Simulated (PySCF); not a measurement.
## Distorted geometries of Eu(NC)2

Eu(NC)2 (singlet in the valence; each metal's 4f electrons, 7 of them, lie in its core potential, out of spins and levels). PySCF 2.14.0, RKS PBE, Eu lcecp-0-SVP with ECP53, N def2-SVP, C def2-SVP; non-relativistic Hamiltonian with scalar-relativistic core potentials where named; density fitting; no spin-orbit coupling. Relaxed geometry:

```xyz
5

Eu    0.0386   -0.2479    0.0000
N    -0.1069    0.6859    2.2896
C     0.0638   -0.4097    2.7270
N    -0.1069    0.6859   -2.2896
C     0.0638   -0.4097   -2.7270
```

Order these distorted geometries by energy above the relaxed one, lowest first.
A.
```xyz
5

Eu    0.0991   -0.2851   -0.0257
N    -0.1114    0.6975    2.2673
C     0.0417   -0.4177    2.7578
N    -0.0901    0.7042   -2.2835
C     0.0133   -0.3944   -2.7158
```
B.
```xyz
5

Eu    0.0270   -0.3640    0.0896
N    -0.1990    0.6737    2.0893
C     0.1236   -0.2337    2.6026
N    -0.0571    0.7268   -2.1287
C     0.0581   -0.4984   -2.6528
```
C.
```xyz
5

Eu   -0.0193   -0.3840   -0.1873
N     0.3385    0.7191    2.2327
C    -0.1982   -0.5266    2.6657
N     0.0320    0.7579   -2.3708
C    -0.2005   -0.2620   -2.3403
```

A (0.07 eV), B (1.65 eV), C (3.92 eV).

Which forces (eV/Å) act in the one that lies 3.92 eV up?


```
Eu    0.40  -0.22   5.15
N    -4.29 -10.00   2.93
C     4.23   9.78  -3.55
N     5.19  22.91  -1.11
C    -5.53 -22.48  -3.42
```
Forces carry noise of the integration grid, about 0.01 to 0.03 eV/Å.

A frequency check found unstable modes (1, the lowest at -36 cm⁻¹), so the relaxed geometry is a saddle point, or these are noise. An lcecp potential fixes the number of 4f electrons, so in runs with it no electron can move into or out of that shell.

Cost: 4 timed runs behind this (inputs of 5 atoms) took 4.8 s to 2.9 min of wall time each, on 2 threads of Arm Neoverse N1. The hosts were shared with other jobs, which can slow a run.
